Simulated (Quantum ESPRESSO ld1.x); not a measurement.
Results of a calculation; reference values are marked as such.
Species: neutral americium. Configuration: [Rn] 5f7 7s2.

Level of theory: scalar-relativistic Kohn-Sham, BLYP, spin-unpolarised, spherical densities, point nucleus (ld1.x of Quantum ESPRESSO 7.5).

Energy parts (eV):
total: -827001.6
kinetic: 988448.5
electron-nucleus: -2108137.1
Hartree: 306340.7
exchange-correlation: -13653.8

Orbitals (lengths in bohr, moments of r in powers of bohr; <r^-3> diverges for s and p1/2; r(max) is where P^2 peaks):
| orbital | occ. | eigenvalue (eV) | <r^-3> | r(max) | <r^4> | <r^2> |
|---|---|---|---|---|---|---|
| 1s | 2 | -125671.525 | - | 0.007639 | 1.639e-07 | 0.0002380 |
| 2s | 2 | -23788.120 | - | 0.04588 | 0.00002210 | 0.003543 |
| 2p | 6 | -19510.313 | 54580 | 0.03962 | 0.00002088 | 0.003231 |
| 3s | 2 | -6066.719 | - | 0.1302 | 0.0007786 | 0.02271 |
| 3p | 6 | -4889.511 | 13410 | 0.1339 | 0.0009550 | 0.02471 |
| 3d | 10 | -3923.991 | 1444 | 0.1096 | 0.0007404 | 0.02063 |
| 4s | 2 | -1573.562 | - | 0.2894 | 0.01548 | 0.1041 |
| 4p | 6 | -1189.899 | 3586 | 0.3111 | 0.02191 | 0.1227 |
| 4d | 10 | -823.027 | 354.3 | 0.3138 | 0.02725 | 0.1334 |
| 4f | 14 | -440.461 | 80.31 | 0.2708 | 0.02977 | 0.1300 |
| 5s | 2 | -353.049 | - | 0.5960 | 0.2674 | 0.4373 |
| 5p | 6 | -232.531 | 881.3 | 0.6644 | 0.4470 | 0.5600 |
| 5d | 10 | -110.905 | 71.77 | 0.7467 | 0.8992 | 0.7715 |
| 5f | 7 | -2.301 | 7.144 | 0.9570 | 18.20 | 2.444 |
| 6s | 2 | -50.633 | - | 1.263 | 6.653 | 2.144 |
| 6p | 6 | -22.645 | 132.5 | 1.527 | 18.31 | 3.452 |
| 7s | 2 | -3.782 | - | 3.406 | 572.4 | 18.88 |

The highest occupied level is 5f at -2.301 eV. The density falls to 0.001 e/bohr^3 at r = 5.18 bohr.

Run time: the run behind this needed 0.83 s on one thread (processor not recorded).
